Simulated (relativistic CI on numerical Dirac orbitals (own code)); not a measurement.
# Rg⁷⁴⁺: q coefficients and field-shift factors

Method of calculation: Dirac-Coulomb-Breit CI, separate exchange-only KLI orbitals for each configuration, derivatives by finite differences, unscaled Slater integrals, QED left out (own radial code, finite nucleus).

CI space (outside the closed core [Ar] 3d10): 4s2 4p6 4d, 4s2 4p6 4f, 4s2 4p5 4d2, 4s2 4p5 4d 4f, 4s 4p6 4d2, 4s 4p6 4d 4f. Double excitations out of closed p, d and f shells are left out; levels of such configurations are missing from the list, as are those of other unlisted configurations, and high levels can miss mixing partners.

With x = (α/α₀)² − 1 an excitation energy changes as ω = ω₀ + qx; K = 2q/ω₀ is the relative enhancement. Terms are leading LS components, so labels can repeat. The field-shift factor is F = δν/δ⟨r²⟩ for the transition from the lowest level.

Lowest level 4s2 4p6 4d 2D_3/2.

```
               Level  ω₀ (cm⁻¹)   q (cm⁻¹)      K  F (GHz/fm²)
   4s2 4p6 4d 2D_5/2    1261682  1.329e+06   2.11          351
 4s2 4p5 4d2 4D°_3/2    2402747     239800    0.2          408
 4s2 4p5 4d2 4D°_1/2    2440559     260800  0.214          422
 4s2 4p5 4d2 4F°_5/2    2459216     245100  0.199          408
 4s2 4p5 4d2 2G°_7/2    2469582     236500  0.192          397
 4s2 4p5 4d2 2P°_3/2    2604481     253600  0.195          418
 4s2 4p5 4d2 4D°_5/2    3618506  1.563e+06  0.864          752
 4s2 4p5 4d2 4G°_9/2    3659566  1.562e+06  0.854          738
 4s2 4p5 4d2 4F°_7/2    3677545  1.568e+06  0.853          750
 4s2 4p5 4d2 4D°_3/2    3709768  1.573e+06  0.848          763
 4s2 4p5 4d2 4P°_5/2    3713790  1.569e+06  0.845          757
4s2 4p5 4d2 2H°_11/2    3724989   1.56e+06  0.838          738
 4s2 4p5 4d2 2G°_7/2    3734144  1.562e+06  0.837          757
```

At this charge energies of transitions that change n are usually good to better than 1 %, and those within a shell (Δn = 0) to a few per cent.
